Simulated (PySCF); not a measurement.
C₂H₉FInN (SMILES N.[CH3][In]([CH3])[F]), singlet, at a GFN2-xTB geometry (such geometries of metal compounds can be far from the true shape) (core potentials on In).

Input for PySCF:
```python
from pyscf import gto, scf, dft

mol = gto.M(
    atom='''
In   -0.19723020   -0.01882928    0.17711496
F     0.55642047    1.80712501   -0.27333268
C     0.79803014   -0.70744098    2.04441434
H     1.68795190   -0.09896459    2.17506753
H     1.06982848   -1.75497943    1.95393930
H     0.13897241   -0.57575688    2.89796771
C    -2.02584665   -0.30715011   -1.05761949
H    -1.98664489    0.42191774   -1.86148378
H    -2.91833863   -0.14237618   -0.46049408
H    -2.04226662   -1.31383297   -1.46470289
N     1.52739627   -0.59624386   -1.46737595
H     2.36841115   -1.08296089   -1.17523454
H     1.75085157    0.39296199   -1.54314564
H     1.26285520   -0.92624585   -2.38968978
''',
    basis='def2-sv(p)',
    ecp={'In': 'def2-sv(p)'},
    verbose=4,
    max_memory=1800,
)

mf = dft.RKS(mol)
mf.xc = 'b3lyp'
mf = mf.density_fit(auxbasis='def2-universal-jkfit')
mf.kernel()
```

Give the dipole moment at the level DF-B3LYP/def2-SV(P) in PySCF.

4.54 D

What is the computed HOMO energy (DF-B3LYP/def2-SV(P))?

-6.59 eV

Give the total energy at the level DF-B3LYP/def2-SV(P).

-426.2602 Eh

What is the computed HOMO-LUMO gap (DF-B3LYP/def2-SV(P))?

6.63 eV

Roughly what does it cost on one core?

about 23 core-seconds (a rough figure).
